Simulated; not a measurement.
A set of 12 reactions (ligand exchange), with CCSD(T)/CBS values in kJ/mol:

| reaction | ΔE |
| --- | --- |
| `CB[CH](F)[AlH2]` + `F/C=C\S` → `F/C=C/[S][AlH2]` + `CBCF` | -99.4 |
| `[NH2][AlH][Br]` + `O[SiH3]` → `[SiH3][O][AlH][Br]` + NH₃ | -66.7 |
| `COB(N)Br` + H–F → `COB(N)F` + HBr | -50.1 |
| `CC(C)[Si]Cl` + NH₃ → `CC(C)[Si]N` + HCl | 23.7 |
| `C[SiH2][TeH]` + `OB(O)[TeH]` → `C[SiH2][Te]B(O)O` + H₂Te | -7.8 |
| `CB1CS1` + HCl → `ClB1CS1` + CH₄ | -68.9 |
| `F[SiH2]O[SiH3]` + `[NH2][AlH2]` → `[AlH2][NH][SiH2]O[SiH3]` + H–F | 77.7 |
| `C[SiH2][TeH]` + `CBS` → `CBS[SiH2]C` + H₂Te | 7.7 |
| `[CH3][AlH][Se]C` + `[SiH3][TeH]` → `[CH3][AlH][Te][SiH3]` + `C[SeH]` | -9.7 |
| `C=N[SiH2]N[SiH3]` + `CC(N)O` → `CC(O)N[SiH3]` + `C=N[SiH2]N` | 10.6 |
| `[SiH3]O[SiH](Cl)O[SiH3]` + NH₃ → `N[SiH](Cl)O[SiH3]` + `O[SiH3]` | 67.8 |
| `[NH2][Al]([OH])[CH2][SiH3]` + NH₃ → `[NH2][Al]([NH2])[OH]` + `C[SiH3]` | -67.6 |

Calculated with an electronic-structure code (gas phase, PBE0-D4/def2-TZVP geometries, no zero-point term in ΔE). CCSD(T)/CBS adds triple-zeta CCSD(T) − MP2 to the extrapolated MP2 energy (def2 sets, frozen cores). This one scheme is used for every species. Double bonds are as drawn, so ΔE can hold a change between cis and trans. Functionals use def2-TZVPP. B3LYP here is the variant with VWN-RPA as its local correlation; programs differ in this. Elements past krypton have def2 core potentials. For Br, Se, Te outer-core shells are correlated without core-valence functions, which leaves a few kJ/mol of doubt a bond. Scalar relativity is left out up to krypton. One conformer a species, not always the lowest.

Question: Give the mean, mean absolute and largest difference (level minus CCSD(T)/CBS, kJ/mol) for: r2SCAN-D4, PBE0-D4, B3LYP-D4, ωB97X-V, ωB97M-V, B2PLYP, r2SCAN, B3LYP, HF/def2-TZVPP, SCS-MP2/def2-TZVPP, CCSD/def2-TZVPP, HF/def2-QZVPP, HF/CBS(def2), MP2/CBS(def2). (An estimate is asked.)

Answer: the program gave:
| level | mean | mean absolute | largest |
| --- | --- | --- | --- |
| r2SCAN-D4 | -0.4 | 3.3 | -10.0 |
| PBE0-D4 | 0.2 | 2.7 | 5.6 |
| B3LYP-D4 | -0.8 | 2.9 | -11.4 |
| ωB97X-V | -1.3 | 2.9 | -10.2 |
| ωB97M-V | -0.6 | 2.7 | -9.5 |
| B2PLYP | -1.4 | 4.0 | -12.8 |
| r2SCAN | -0.3 | 3.9 | -11.1 |
| B3LYP | -0.9 | 5.9 | -20.1 |
| HF/def2-TZVPP | -5.3 | 10.9 | -42.2 |
| SCS-MP2/def2-TZVPP | -2.2 | 2.9 | -8.7 |
| CCSD/def2-TZVPP | -1.8 | 3.0 | -10.8 |
| HF/def2-QZVPP | -5.2 | 11.3 | -41.0 |
| HF/CBS(def2) | -5.2 | 11.3 | -40.8 |
| MP2/CBS(def2) | -0.5 | 3.1 | 10.5 |

The largest T1 diagnostic in the set is 0.014, for `CB1CS1` (customary mark 0.02).

CCSD(T)/CBS is a level of theory with its own doubt, and the functionals carry their triple-zeta basis error, so these figures describe this set and don't rank the functionals.

Wall times of runs on species here (2 to 14 atoms): PBE0-D4/def2-TZVPP single point (40 runs), 0.15 to 5.5 s each on 2 to 4 threads, plus one NVIDIA H100 GPU for 3 of the runs; CCSD(T)/def2-QZVPP single point (9 runs), 0.75 to 77 s each on 2 threads, plus one NVIDIA H100 GPU for 2 of the runs; MP2/def2-QZVPP single point (30 runs), 3.5 to 40 s each on 2 to 4 threads, plus one NVIDIA H100 GPU for 4 of the runs; PBE0-D4/def2-TZVP vibrational analysis (32 runs), 1.2 s to 4.5 min each on 2 to 4 threads, plus one NVIDIA H100 GPU for one of the runs. They ran on various AMD EPYC, Arm Neoverse and Intel Xeon processors (where recorded). Some hosts and some GPUs were shared, so the times are rough. The program was a development build.
